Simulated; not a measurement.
`C[SiH2]CF` + `N=CF` → `C[SiH2]/N=C/F` + `CF` at 400 K and 1 bar (ligand exchange at the Si–C bond).

Gas-phase electronic energies from the program, PBE0-D4/def2-TZVP geometries. CBS: MP2 limit from def2 TZ/QZ plus the TZ coupled-cluster correction, frozen cores. This one scheme is used for every species. Each species was taken in one conformer, which may not be the lowest.

| species | CCSD(T)/CBS energy (Eh) | H − E (kJ/mol) | S (J/(mol·K)) |
| --- | --- | --- | --- |
| `C[SiH2]CF` | -469.18360 | 249.1 | 358.0 |
| `N=CF` | -193.72220 | 103.2 | 262.4 |
| `C[SiH2]/N=C/F` | -523.29934 | 236.1 | 377.3 |
| `CF` | -139.63461 | 117.5 | 234.3 |

H − E and S are ideal-gas, rigid-rotor, harmonic terms from PBE0-D4/def2-TZVP, for one conformer and one mirror image of each species. 1 Eh = 2625.50 kJ/mol, R = 8.31446 J/(mol·K).

Task: By hand: ΔE, ΔH, ΔS and ΔG.

Result: ΔE = (-523.29934) + (-139.63461) − (-469.18360) − (-193.72220) = -0.02815 Eh = -73.9 kJ/mol. Δ(H − E) = 236.1 + 117.5 − 249.1 − 103.2 = 1.3, so ΔH = -72.6 kJ/mol. ΔS = 377.3 + 234.3 − 358.0 − 262.4 = -8.8 J/(mol·K). ΔG = -72.6 − 400 × (-8.8)/1000 = -69.1 kJ/mol.

Task: By hand: the equilibrium constant, and the temperature at which ΔG would vanish if ΔH and ΔS stayed fixed.

Result: log₁₀ K = −ΔG/(RT ln 10) = 9.0. ΔG = 0 at ΔH/ΔS = 8250 K, far beyond where these terms or the molecules hold.

The number of gas molecules stays the same, so ΔS is small and ΔH decides. A doubt of 5 kJ/mol in ΔE shifts log₁₀ K by 0.7 here. Other conformers and mirror images would add mixing entropy, several J/(mol·K) or more a flexible species. These are equilibria of isolated gas molecules and say nothing of rates. Largest T1 diagnostic: 0.013 (customary marks: 0.02 for closed shells, 0.045 for open ones).

Wall times of runs on species here (5 to 11 atoms): PBE0-D4/def2-TZVP relaxation (4 runs), 4.2 to 26 s each; PBE0-D4/def2-TZVP vibrational analysis (4 runs), 7.5 s to 3.1 min each. They ran on 2 to 4 threads of various Arm Neoverse and Intel Xeon processors (where recorded). Some hosts were shared, so the times are rough. The program was a development build.
